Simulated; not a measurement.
Species: Ra+. Configuration: [Rn] 7s1. Calculated with a radial shooting solver on a logarithmic mesh with Libxc functionals: scalar-relativistic Kohn-Sham, MS2 meta-GGA, spin-polarised, spherical densities, finite nucleus; open shells are filled with parallel spins first (spin-orbit coupling, left out, can overturn this in heavy ions); meta-GGA in the generalised Kohn-Sham scheme; Fermi nuclear charge, rms radius 5.7211 fm.

Unscreened Slater integrals over Kohn-Sham orbitals (eV). They are taken over the spin-up orbitals.

F0(7s,7s): 5.6750
F0(7s,6p): 6.8999
G1(7s,6p): 0.71122
F0(7s,6s): 7.0698
G0(7s,6s): 0.29887
F0(7s,5d): 7.3536
G2(7s,5d): 0.26694
F0(6p,6p): 11.747
F2(6p,6p): 6.4165
F0(6p,6s): 12.870
G1(6p,6s): 8.0523
F0(6p,5d): 14.397
F2(6p,5d): 4.6936
G1(6p,5d): 1.4863
G3(6p,5d): 1.3740
F0(6s,6s): 14.548
F0(6s,5d): 17.179
G2(6s,5d): 3.0927
F0(5d,5d): 24.606
F2(5d,5d): 13.042
F4(5d,5d): 8.8405

Cost: the calculation behind this took 0.39 s of wall time on one thread of Arm Neoverse V2. The host was shared, so the time is rough.
